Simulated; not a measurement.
Ligand exchange: C4H8O + Si2H6O2 → C4H8O2 + SiH2(OH)(SiH3)

Species: C4H8O (ethyl vinyl ether) `C=COCC`, singlet; Si2H6O2 `O[SiH2][SiH2]O`, singlet; C4H8O2 (2-(vinyloxy)ethanol) `C=COCCO`, singlet; SiH2(OH)(SiH3), singlet. The partners trade H for OH: C–H and Si–OH bonds give way to C–OH and Si–H.

Shapes, held fixed at every level: PBE0-D4/def2-TZVP. Flexible molecules stand in one conformer, not always the lowest. Programs: an electronic-structure code. Electronic energies: no zero-point or thermal term.

```json
{"level": "PBE-D4/def2-TZVPP", "kind": "GGA", "ΔE (kJ/mol)": "+145.0", "less CCSD(T)/CBS estimate": "-11.9"}
{"level": "r2SCAN-D4/def2-TZVPP", "kind": "meta-GGA", "ΔE (kJ/mol)": "+154.3", "less CCSD(T)/CBS estimate": "-2.6"}
{"level": "B3LYP-D4/def2-TZVPP", "kind": "global hybrid", "ΔE (kJ/mol)": "+153.9", "less CCSD(T)/CBS estimate": "-3.0"}
{"level": "PBE0-D4/def2-TZVPP", "kind": "global hybrid", "ΔE (kJ/mol)": "+148.1", "less CCSD(T)/CBS estimate": "-8.8"}
{"level": "wB97M-V/def2-TZVPP", "kind": "range-separated hybrid", "ΔE (kJ/mol)": "+152.8", "less CCSD(T)/CBS estimate": "-4.1"}
{"level": "MP2/def2-TZVPP", "kind": "perturbation theory", "ΔE (kJ/mol)": "+161.7", "less CCSD(T)/CBS estimate": "+4.8"}
{"level": "CCSD(T)/def2-TZVPP", "kind": "coupled cluster or CI", "ΔE (kJ/mol)": "+152.2", "less CCSD(T)/CBS estimate": "-4.7"}
{"level": "CCSD(T)/CBS estimate", "kind": "coupled cluster or CI", "ΔE (kJ/mol)": "+156.9", "less CCSD(T)/CBS estimate": "0.0"}
```

The highest level, CCSD(T)/CBS estimate, gives ΔE = +156.9 kJ/mol; the levels span +145.0 to +161.7. The column of differences is taken from that level and isn't an error. No measured value is set beside it here. The CBS estimate extrapolates MP2 from def2-TZVPP and def2-QZVPP and adds CCSD(T) − MP2 in the triple-zeta set, cores frozen.

Cost: 26 of the runs behind this (inputs of 9 to 14 atoms) took 1.8 s to 3.4 min of wall time each (median 3.7 s), on 2 to 4 threads of AMD EPYC 7R13 or Arm Neoverse V1 (where recorded), plus one NVIDIA H100 GPU for 7 of the runs. Some hosts and some GPUs were shared with other jobs. The program was a development build.
